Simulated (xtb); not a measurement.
C2H6ClGe, charge +1, singlet, at a GFN2-xTB geometry (a state made from the parent by changing its charge). Base run: GFN0-xTB (xtb).

The xtb input:
```
$ xtb mol.xyz --gfn 0 --chrg 1 --json

# file mol.xyz
10

C     -1.61983104    -1.34966881     0.28759871
Ge     0.03645847    -0.26158387     0.06499447
C      1.92849915    -0.85963038     0.26358583
Cl    -0.23977376     1.71698191    -0.42805460
H     -1.58949642    -1.87893418     1.24142083
H     -1.67573651    -2.08521378    -0.51753591
H     -2.48749266    -0.68919180     0.24763680
H      2.59070208    -0.06829497    -0.09135208
H      2.12909161    -1.06527454     1.31715606
H      2.09040585    -1.77530393    -0.30732777
```

Variants of this job, named by their change:

```tsv
change	ΔE vs base (mEh)	HOMO-LUMO gap (eV)
base	0.000	4.42
acc = 0.0001	0.000	4.42
etemp = 5000	-0.483	4.42
etemp = 3000	-0.008	4.42
etemp = 10000	-17.585	4.42
```
